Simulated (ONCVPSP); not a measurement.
**Scattering properties, ONCV potential for In**

ONCVPSP 4.0.1 input, shortened (lines: element, Z, core and valence counts, functional; n l f; lmax; l rc ep ncon nbas qcut; lloc lpopt rc5 dvloc0; l nproj debl; icmod fcfact rcfact), PBEsol, scalar-relativistic:

```
  In 49.00    8    3  -116133      upf
    1    0    2.00
    2    0    2.00
    2    1    6.00
    3    0    2.00
    3    1    6.00
    3    2   10.00
    4    0    2.00
    4    1    6.00
    4    2   10.00
    5    0    2.00
    5    1    1.00
    2
    0    2.15    0.00    4    8    2.80
    1    2.20    0.00    4    9    4.20
    2    1.25    0.00    5    9   11.80
    4    5    1.10    0.00
    0    3    1.30
    1    1    0.50
    2    2    0.70
    1    0.86    0.00
```

The phase is arctan(r·R′/R) of the radial function R(r), unwrapped; energies in Ha, scanned from -2 to 5 Ha. A pole is an energy at which the radial function vanishes at the test radius. The pseudo phase is shifted by a multiple of π to meet the all-electron one at the reference energy, and phase errors are pseudo minus all-electron; the curves can meet again beyond the range given. Levels narrower than the energy grid can be missing from the lists of poles. n/a: not evaluated, since a narrow level or a reset projector energy made the automatic matching unsafe.

| channel | radius (bohr) | reference energy (Ha) | poles, all-electron | poles, pseudo | unbroken range about the reference energy with phases within 0.05 rad | phase error 1 Ha above the reference energy (rad) |
| --- | --- | --- | --- | --- | --- | --- |
| s | 2.19 | -0.30 | 1.41 | 1.41 | n/a | n/a |
| p | 2.23 | -0.09 | 2.09 | 1.75 | below 1.8 | -0.020 |
| d | 1.27 | -0.68 | 1.62 | 1.62 | the whole range | +0.000 |

Note: ghosts flagged at negative energy: s at -39.0 eV, p at -78.8 eV; GHOST(+) flagged for s at 172.4 eV. A true bound ghost makes a file unfit for plane-wave use.

Phases in the d channel:

```csv
E (Ha),all-electron,pseudo
-1.98,0.051,0.051
-1.62,-0.364,-0.364
-1.26,-0.729,-0.729
-0.90,-0.989,-0.989
-0.54,-1.163,-1.163
-0.18,-1.283,-1.283
0.18,-1.370,-1.370
0.54,-1.436,-1.436
0.90,-1.489,-1.489
1.26,-1.533,-1.533
1.62,-1.571,-1.571
1.98,-1.606,-1.606
2.34,-1.638,-1.638
2.70,-1.669,-1.669
3.06,-1.700,-1.700
3.42,-1.732,-1.732
3.78,-1.766,-1.766
4.14,-1.804,-1.805
4.50,-1.848,-1.849
4.86,-1.900,-1.901
```

Timing: the ONCVPSP run behind this took 3.7 s (wall time) on one thread (processor not recorded).
